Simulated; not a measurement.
The gradient vanishes at this geometry of GeF4 (point group Td).

```xyz
5

F      1.2898    -1.0906    -0.0924
Ge     0.0000     0.0000     0.0000
F      0.5983     1.5823    -0.0028
F     -1.0205    -0.2194    -1.3312
F     -0.8676    -0.2723     1.4265
```
Charge 0, spin multiplicity 1.

Problem. Minimum or saddle, according to PBE0/def2-TZVP, unrestricted?

Solution. Minimum. Harmonic wavenumbers (cm⁻¹): 198, 198, 267, 267, 267, 731, 799, 799, 799. No other multiplicity that converged ends lower. At this point <S²> = 0.00.
